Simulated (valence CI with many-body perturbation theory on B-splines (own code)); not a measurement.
**No⁶¹⁺: calculated level list**

Level of theory: valence CI with perturbative core correlation (CI+MBPT): five valence electrons over a frozen Dirac-Fock core [Kr], a basis of 7 s, 7 p, 8 d, 6 f, 4 g, 1 h functions for each j, with the one-electron correlation potential Σ1, the two-electron term Σ2, the three-electron term Σ3, Breit, model QED; selected CI, second order for the rest, scaled by the run's own slope (own B-spline code, finite nucleus).

No measured spectrum was set against this ion. As an estimate, large intervals hold to a few tenths of a per cent, small ones and those within an open d or f shell to about a per cent. Among the levels kept, up to 330 cm⁻¹ of a level comes from second order outside the variational space, and about a tenth of that is noise between levels of different J, which matters for small intervals. The list stops below the first excitations out of the core. Only levels of the ground parity were solved; by the run's estimate the other parity begins above the list, which can be wrong where configurations are misplaced.

Levels 1 to 25 of 25, with energies above the lowest level, (4d3/2^4 4d5/2) J=5/2. "Leading %" is the weight of the configuration and term that name the level; weights of strongly mixed levels are sums over their largest components and can fall short, so below about 35 % the name and the second component can differ from the true leading terms, or belong to a minority configuration. In the jj column 3d3/2^4 stands for four electrons in 3d with j = 3/2. Lifetimes count E1, E2, E3, M1 and M2 decay at the calculated energies, and are blank where another channel may lead or the interval is too uncertain; long ones can be off by a factor of two.

| No. | Configuration | Term | J | E (eV) | Leading % | Second component | g | Lifetime | Leading jj |
| --- | --- | --- | --- | --- | --- | --- | --- | --- | --- |
| 1 | 4d⁵ | ²D | 5/2 | 0.00 | 28 | 22 % 4d⁵ ⁴P | 1.223 |  | 4d3/2^4 4d5/2 (99 %) |
| 2 | 4d⁵ | ⁶S | 5/2 | 89.30 | 29 | 25 % 4d⁵ ⁴P | 1.316 | 93.2 ns | 4d3/2^3 4d5/2^2 (99 %) |
| 3 | 4d⁵ | ⁴G | 7/2 | 96.14 | 29 | 26 % 4d⁵ ²F | 1.169 | 214 ns | 4d3/2^3 4d5/2^2 (100 %) |
| 4 | 4d⁵ | ⁴D | 3/2 | 97.31 | 37 | 25 % 4d⁵ ⁴P | 1.108 | 105 ns | 4d3/2^3 4d5/2^2 (99 %) |
| 5 | 4d⁵ | ²H | 11/2 | 97.50 | 47 | 27 % 4d⁵ ⁴G | 1.088 |  | 4d3/2^3 4d5/2^2 (100 %) |
| 6 | 4d⁵ | ²G | 9/2 | 100.71 | 38 | 23 % 4d⁵ ⁴F | 1.126 | 135 μs | 4d3/2^3 4d5/2^2 (99 %) |
| 7 | 4d⁵ | ²D | 5/2 | 103.16 | 42 | 22 % 4d⁵ ²F | 1.118 | 7.99 μs | 4d3/2^3 4d5/2^2 (99 %) |
| 8 | 4d⁵ | ²F | 7/2 | 105.50 | 40 | 38 % 4d⁵ ²G | 1.053 | 5.23 μs | 4d3/2^3 4d5/2^2 (99 %) |
| 9 | 4d⁵ | ²S | 1/2 | 106.18 | 37 | 31 % 4d⁵ ⁴P | 1.693 | 37.2 μs | 4d3/2^3 4d5/2^2 (98 %) |
| 10 | 4d⁵ | ²D | 3/2 | 117.28 | 67 | 15 % 4d⁵ ⁴F | 0.811 | 1.83 μs | 4d3/2^3 4d5/2^2 (98 %) |
| 11 | 4d⁵ | ⁶S | 5/2 | 184.54 | 40 | 25 % 4d⁵ ⁴G | 1.345 | 51.2 ns | 4d3/2^2 4d5/2^3 (98 %) |
| 12 | 4d⁵ | ⁴D | 7/2 | 190.29 | 52 | 43 % 4d⁵ ⁴G | 1.208 | 86.8 ns | 4d3/2^2 4d5/2^3 (100 %) |
| 13 | 4d⁵ | ⁴G | 11/2 | 191.02 | 51 | 48 % 4d⁵ ²I | 1.094 | 130 ns | 4d3/2^2 4d5/2^3 (100 %) |
| 14 | 4d⁵ | ⁴G | 9/2 | 191.97 | 66 | 34 % 4d⁵ ²G | 1.142 | 130 ns | 4d3/2^2 4d5/2^3 (99 %) |
| 15 | 4d⁵ | ²I | 13/2 | 194.60 | 100 |  | 1.067 | 668 ns | 4d3/2^2 4d5/2^3 (100 %) |
| 16 | 4d⁵ | ⁴D | 1/2 | 194.66 | 79 | 19 % 4d⁵ ²S | 0.403 | 69.1 ns | 4d3/2^2 4d5/2^3 (99 %) |
| 17 | 4d⁵ | ⁴P | 3/2 | 195.84 | 54 | 36 % 4d⁵ ⁴F | 1.155 | 56.0 ns | 4d3/2^2 4d5/2^3 (99 %) |
| 18 | 4d⁵ | ²F | 5/2 | 196.27 | 42 | 34 % 4d⁵ ⁴D | 1.019 | 95.8 ns | 4d3/2^2 4d5/2^3 (99 %) |
| 19 | 4d⁵ | ²H | 9/2 | 199.95 | 52 | 47 % 4d⁵ ⁴F | 1.101 | 90.2 ns | 4d3/2^2 4d5/2^3 (100 %) |
| 20 | 4d⁵ | ²G | 7/2 | 201.25 | 61 | 36 % 4d⁵ ²F | 0.982 | 273 ns | 4d3/2^2 4d5/2^3 (100 %) |
| 21 | 4d⁵ | ²D | 3/2 | 202.13 | 81 | 19 % 4d⁵ ⁴D | 0.866 | 211 ns | 4d3/2^2 4d5/2^3 (98 %) |
| 22 | 4d⁵ | ⁴F | 5/2 | 202.20 | 66 | 26 % 4d⁵ ²D | 1.052 | 80.2 ns | 4d3/2^2 4d5/2^3 (99 %) |
| 23 | 4d⁵ | ⁴P | 1/2 | 206.13 | 51 | 45 % 4d⁵ ²P | 1.733 | 119 ns | 4d3/2^2 4d5/2^3 (97 %) |
| 24 | 4d⁵ | ²G | 7/2 | 206.63 | 49 | 31 % 4d⁵ ²F | 1.026 | 172 ns | 4d3/2^2 4d5/2^3 (99 %) |
| 25 | 4d⁵ | ²G | 9/2 | 211.86 | 82 | 9 % 4d⁵ ²H | 1.102 | 321 ns | 4d3/2^2 4d5/2^3 (99 %) |

The ionisation energy to 4d⁴ ³P0 of the next ion comes out as 4046.8 eV (NIST: 4045 ± 12 eV (theoretical)). All 25 levels together are meant to be complete up to 218.41 eV.

Cost: the run behind this took 2 min (wall time) on one thread of AMD EPYC 7R43 (Zen 3). The host was shared, so the time is rough.
